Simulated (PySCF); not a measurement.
An unknown gives this computed stick spectrum. Theory: TDDFT PBE0/def2-SVPD, vertical, gas phase, core orbitals frozen in the response in PySCF. Geometries: GFN2-xTB, one conformer each.

```json
{"state": "S1", "E (eV)": "4.94", "λ (nm)": "251.0", "f": "0.022"}
{"state": "S2", "E (eV)": "5.53", "λ (nm)": "224.0", "f": "0.017"}
{"state": "S3", "E (eV)": "5.65", "λ (nm)": "219.3", "f": "0.056"}
{"state": "S4", "E (eV)": "5.95", "λ (nm)": "208.4", "f": "0.0071"}
{"state": "S5", "E (eV)": "6.03", "λ (nm)": "205.7", "f": "0.013"}
{"state": "S6", "E (eV)": "6.08", "λ (nm)": "203.8", "f": "0.044"}
```

Triplets computed (Tamm–Dancoff): 3.80, 4.55 eV.

Question: Which structure fits? All have the formula C5H8O2S.
A. `C#CCS(=O)(=O)CC`
B. `C1CC=C([S@]1=O)OC`
C. `CS(=O)(=O)CC1C=C1`

Answer: B. Its S1, at 4.94 eV, is the lowest among the candidates; the nearest of the others has S1 at 6.08 eV. S1 is HOMO→LUMO (74%), HOMO-1→LUMO (24%). Löwdin shares by element: HOMO oxygen 33%, sulfur 21%, carbon 18% or more (atoms not listed hold the other 29%); LUMO carbon 45% or more, sulfur 25%, oxygen 6% or more (atoms not listed hold the other 24%). At the same level the other candidates give, for their lowest levels:
- `C#CCS(=O)(=O)CC`: 6.36 eV (f 0.001); 6.51 eV (f 0.086); 6.74 eV (f 0.002); 7.26 eV (f 0.018); 7.29 eV (f 0.001); T1 5.14 eV; HOMO -8.03, LUMO -0.27 eV
- `CS(=O)(=O)CC1C=C1`: 6.08 eV (f 0.003); 6.54 eV (f 0.052); 7.09 eV (f 0.020); 7.13 eV (f 0.009); 7.38 eV (f 0.019); T1 4.19 eV; HOMO -7.72, LUMO -0.47 eV

Conformer computed: `[CH3:1][O:2][C:3]1=[CH:4][CH2:5][CH2:6][S@@:7]1=[O:8]`: C1–O2–C3–C4 172°.

Timing: 3 timed runs behind this (TDDFT PBE0/def2-SVPD; inputs of 16 atoms) took 34 to 88 s of wall time each, on one thread of Arm Neoverse N1 or Arm Neoverse V2. The hosts were shared, so the times are rough.
